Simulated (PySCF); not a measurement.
## Finite-field polarisability of Ga- (gallium, charge -1)

[Ar] 3d10 4s2 4p2, high-spin 3P determinant. All numbers are calculated (PySCF 2.14, a scalar-relativistic core potential, in aug-cc-pVTZ-PP with ECP10MDF (6s5p4d2f, 55 functions)). Frozen: 3s2 3p6 3d10. Energy changes in a uniform field (μhartree):

```json
{"axis": "x", "F (au)": "0.0011", "HF": "-92.369", "MP2": "-88.260", "CCSD": "-91.456", "CCSD(T)": "-91.977"}
{"axis": "x", "F (au)": "0.0022", "HF": "-369.480", "MP2": "-353.020", "CCSD": "-365.772", "CCSD(T)": "-367.843"}
{"axis": "y", "F (au)": "0.00065", "HF": "-100.543", "MP2": "-87.434", "CCSD": "-94.923", "CCSD(T)": "-95.008"}
{"axis": "y", "F (au)": "0.0013", "HF": "-406.726", "MP2": "-348.092", "CCSD": "-380.752", "CCSD(T)": "-380.648"}
{"axis": "z", "F (au)": "0.00065", "HF": "-100.543", "MP2": "-87.434", "CCSD": "-94.923", "CCSD(T)": "-95.008"}
{"axis": "z", "F (au)": "0.0013", "HF": "-406.726", "MP2": "-348.092", "CCSD": "-380.752", "CCSD(T)": "-380.648"}
```

**Question.** Derive α along x at CCSD(T) from the two fields.

**Answer.** With ΔE = −αF²/2 − γF⁴/24, α = −(16 ΔE(F) − ΔE(2F))/(6F²) = 152.0 bohr³.

**Question.** And the mean polarisability at each level?

**Answer.** HF 367.0, MP2 325.0, CCSD 349.7, CCSD(T) 350.3 bohr³.

The polarisability of an anion needs two sets of diffuse s and p functions; this basis lacks them, so these values show the method and not the converged property.
